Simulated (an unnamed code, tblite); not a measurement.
Species of one formula, C14H17Ru⁺ (singlet), each relaxed with r2SCAN-D4/def2-SVP in the unnamed code.

In the def2 sets Ru takes a core potential, while STO-3G treats all electrons; there is no spin–orbit coupling. The xTB rows come from tblite. B3LYP takes the VWN-RPA correlation. Correlated methods freeze 14 core orbitals; core or outer-core shells of Ru are correlated, in sets that lack core-valence functions. Single mean-field runs in def2-TZVP are fitted with def2-universal-jkfit.

A: At CCSD(T)/def2-SVP, MP2/def2-TZVP the test of the restricted singlet for broken spin symmetry was undecided. B: At CCSD(T)/def2-SVP, MP2/def2-TZVP the test of the restricted singlet for broken spin symmetry was undecided.

Other spin states weren't relaxed.

A:

```csv
atom,x (Å),y (Å),z (Å)
C1,-1.848,2.095,1.805
C2,-2.212,0.742,2.105
C3,-2.481,0.072,0.867
C4,-2.282,1.010,-0.199
C5,-1.890,2.261,0.382
C6,0.959,-0.380,-0.493
C7,0.710,-1.044,-1.831
C8,2.056,-1.545,-2.381
C9,-0.326,-2.165,-1.787
C10,1.348,0.994,-0.446
C11,1.615,1.647,0.788
C12,1.489,0.933,2.010
C13,1.098,-0.434,1.985
C14,0.835,-1.080,0.745
Ru15,-0.402,0.744,0.877
H16,-1.585,2.865,2.532
H17,-2.277,0.300,3.100
H18,-2.787,-0.970,0.758
H19,-2.412,0.811,-1.263
H20,-1.668,3.180,-0.164
H21,0.339,-0.253,-2.507
H22,1.916,-1.981,-3.381
H23,2.481,-2.324,-1.727
H24,2.793,-0.731,-2.464
H25,0.039,-3.041,-1.227
H26,-0.546,-2.510,-2.808
H27,-1.272,-1.832,-1.333
H28,1.390,1.567,-1.378
H29,1.857,2.712,0.799
H30,1.637,1.445,2.964
H31,0.947,-0.975,2.923
H32,0.480,-2.113,0.750
```

B:

```xyz
32

C     1.6990   -1.9910   -0.4240
C     1.6928   -1.7774    0.9941
C     2.2820   -0.4965    1.2504
C     2.6479    0.0838   -0.0077
C     2.2887   -0.8419   -1.0425
C     0.2078    3.1439    0.1551
C    -0.4333    1.7947    0.0361
C    -0.6296    1.1838   -1.2388
C    -1.2349   -0.1012   -1.3740
C    -1.4231   -0.7280   -2.7220
C    -1.6363   -0.7841   -0.1868
C    -1.4607   -0.2112    1.1085
C    -1.8880   -0.9467    2.3422
C    -0.8498    1.0760    1.1972
Ru    0.4862   -0.2304    0.0335
H     1.3238   -2.8755   -0.9402
H     1.3141   -2.4713    1.7457
H     2.4274   -0.0430    2.2317
H     3.1234    1.0547   -0.1522
H     2.4415   -0.6973   -2.1128
H     0.7621    3.2455    1.0986
H     0.8901    3.3424   -0.6831
H    -0.5725    3.9231    0.1416
H    -0.2575    1.6918   -2.1335
H    -1.3587   -1.8238   -2.6697
H    -0.6818   -0.3611   -3.4453
H    -2.4234   -0.4716   -3.1093
H    -2.0419   -1.7969   -0.2688
H    -1.8651   -2.0350    2.1921
H    -1.2554   -0.6914    3.2037
H    -2.9243   -0.6666    2.5954
H    -0.6506    1.5021    2.1850
```

Task: Estimate their order by electronic energy at PBE0-D4/def2-TZVP, counted from the lowest.

Result: B (0.0) < A (9.6), in kcal/mol.

Task: Do the other levels pick the same lowest one?

Result: All that were run do. Energies above each level's lowest (kcal/mol):

```
              level     A    B
           GFN1-xTB  10.7  0.0
           GFN2-xTB  11.9  0.0
          HF/STO-3G   8.9  0.0
        HF/def2-SVP   9.6  0.0
       HF/def2-TZVP   8.7  0.0
    PBE-D4/def2-SVP  10.3  0.0
   PBE-D4/def2-TZVP   9.9  0.0
r2SCAN-D4/def2-TZVP   9.7  0.0
 B3LYP-D4/def2-TZVP   9.6  0.0
   PBE0-D4/def2-SVP  10.2  0.0
  PBE0-D4/def2-TZVP   9.6  0.0
       MP2/def2-SVP  10.6  0.0
      MP2/def2-TZVP   9.4  0.0
      CCSD/def2-SVP   9.8  0.0
   CCSD(T)/def2-SVP   9.9  0.0
```
Point groups (tolerance 0.1 Å): A not assigned, B not assigned.

Time and hardware: 22 timed runs behind this (inputs of 32 atoms), on 1 to 2 threads of AMD EPYC 7R13, plus one NVIDIA H100 GPU for 18 of the runs. For example: PBE-D4/def2-SVP single point in the unnamed code (2 runs), 2.4 to 2.5 s each on one NVIDIA H100 GPU, with 2 threads; PBE0-D4/def2-TZVP single point in the unnamed code (2 runs), 2.9 to 3.2 s each on one NVIDIA H100 GPU, with 2 threads; r2SCAN-D4/def2-TZVP single point in the unnamed code (2 runs), 3.8 to 4.3 s each on one NVIDIA H100 GPU, with 2 threads; PBE-D4/def2-TZVP single point in the unnamed code (2 runs), 3.9 to 4.4 s each on one NVIDIA H100 GPU, with 2 threads; CCSD(T)/def2-SVP single point in the unnamed code (2 runs), 16 to 18 s each on one NVIDIA H100 GPU, with 2 threads. Each time covers all that its run computed. The hosts and some GPUs were shared with other jobs. The unnamed code was a development build.
